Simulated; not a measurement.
Reactions of CH7AlBNSi, SMILES `BC=[N][AlH][SiH3]`.

Computed with an electronic-structure code on PBE0-D4/def2-TZVP structures; ΔE is electronic, products minus reactants. CCSD(T)/CBS is the MP2 limit (def2-TZVPP, def2-QZVPP) plus CCSD(T) − MP2 in def2-TZVPP, frozen cores. This one scheme is used for every species. Double bonds are as drawn, so ΔE can hold a change between cis and trans. Each species was taken in one conformer, which may not be the lowest. Close contacts that the SMILES don't draw, and that count in the energies: N···B 1.76 Å in `B/C=[N]\[AlH][SiH3]`.

(1) Order these by ΔE at CCSD(T)/CBS, lowest first. (An estimate is asked.)
A. `B/C=[N]\[AlH][SiH3]` + `[NH2][AlH][OH]` → `B[O][AlH][NH2]` + `C=[N][AlH][SiH3]`
B. `B/C=[N]\[AlH][SiH3]` + `CC(F)Cl` → `BCC(F)Cl` + `C=[N][AlH][SiH3]`
C. `B/C=[N]\[AlH][SiH3]` + `CCN` → `BNCC` + `C=[N][AlH][SiH3]`
D. `B/C=[N]\[AlH][SiH3]` + `C=C([SiH3])S` → `BSC(=C)[SiH3]` + `C=[N][AlH][SiH3]`

Largest T1 diagnostic: 0.016, for `B/C=[N]\[AlH][SiH3]`.

Results:

(1) C (-1.26 eV), A (-1.10 eV), D (-0.75 eV), B (+0.37 eV).

Wall-clock times of runs on species here: PBE0-D4/def2-TZVP vibrational analysis (7 runs), 47 s to 2.9 min each. They ran on 2 threads of various Arm Neoverse and Intel Xeon processors (where recorded). Some shared hosts; development build.
